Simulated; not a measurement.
Values are calculated unless marked as measured or tabulated.
Polarisability of neutral neptunium, [Rn] 5f4 6d1 7s2, at imaginary frequency. Code: a radial shooting solver on a logarithmic mesh with Libxc functionals. Model: scalar-relativistic Kohn-Sham, LB94 model potential, spin-unpolarised, spherical densities, finite nucleus; Fermi nuclear charge, rms radius 5.7436 fm. Response by self-consistent Sternheimer equations with the Hartree and adiabatic LDA kernel, the relativistic mass of each level held fixed and spin-orbit coupling left out.

w (hartree)  alpha1(iw) (bohr^3)
0.00266                    108.7
0.0143                     107.8
0.0360                     103.2
0.0697                     91.32
0.118                      72.45
0.186                      51.50
0.280                      34.05
0.413                      21.92
0.605                      14.08
0.892                      8.954
1.35                       5.438
2.12                       3.008
3.59                       1.435
6.94                      0.5259
17.5                      0.1164

Static values: alpha1 = 108.8 bohr^3 (16.12 angstrom^3; uncoupled 207.5). Recommended static value: 151 bohr^3 (Schwerdtfeger and Nagle, 2023 table).

Beside tabulated values, note that spin-unpolarised runs miss the spin-polarisation part of the exchange energy of open shells.

Run time: the calculation behind this took 2.5 s (wall time) on one thread (processor not recorded).
